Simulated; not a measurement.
Fe4+, configuration [Ar] 3d4.

All-electron calculation, scalar-relativistic Kohn-Sham, PBE, spin-polarised, spherical densities, finite nucleus; open shells are filled with parallel spins first; Fermi nuclear charge, rms radius 3.7377 fm. Program: a radial shooting solver on a logarithmic mesh with Libxc functionals.

Energy parts (hartree):
part                       energy
total                 -1268.50428
kinetic                1283.84002
electron-nucleus      -2985.20470
Hartree                 486.91243
exchange-correlation    -54.05204

Orbitals (lengths in bohr, moments of r in powers of bohr; r(max) is where P^2 peaks):
| orbital | occ. | eigenvalue (hartree) | <r^2> | r(max) | <r^4> |
|---|---|---|---|---|---|
| 1s up | 1 | -259.4156 | 0.004596 | 0.03827 | 0.00005434 |
| 1s down | 1 | -259.4162 | 0.004596 | 0.03827 | 0.00005433 |
| 2s up | 1 | -32.41331 | 0.08426 | 0.2225 | 0.01240 |
| 2s down | 1 | -32.32558 | 0.08392 | 0.2223 | 0.01229 |
| 2p up | 3 | -27.94366 | 0.06833 | 0.1800 | 0.009498 |
| 2p down | 3 | -27.87725 | 0.06797 | 0.1797 | 0.009387 |
| 3s up | 1 | -5.67666 | 0.7241 | 0.6953 | 0.8310 |
| 3s down | 1 | -5.48247 | 0.7311 | 0.6965 | 0.8511 |
| 3p up | 3 | -4.40714 | 0.8001 | 0.7044 | 1.077 |
| 3p down | 3 | -4.21669 | 0.8127 | 0.7063 | 1.120 |
| 3d up | 4 | -2.40049 | 1.025 | 0.6743 | 2.183 |
| 3d down | 0 | -2.21581 | 1.083 | 0.6820 | 2.478 |

The highest occupied level is 3d up at -65.321 eV. The spin density at the nucleus is -1.256 e/bohr^3 (1s -0.030, 2s -2.601, 3s 1.375).

Cost: the run behind this took 0.14 s on one thread (processor not recorded).
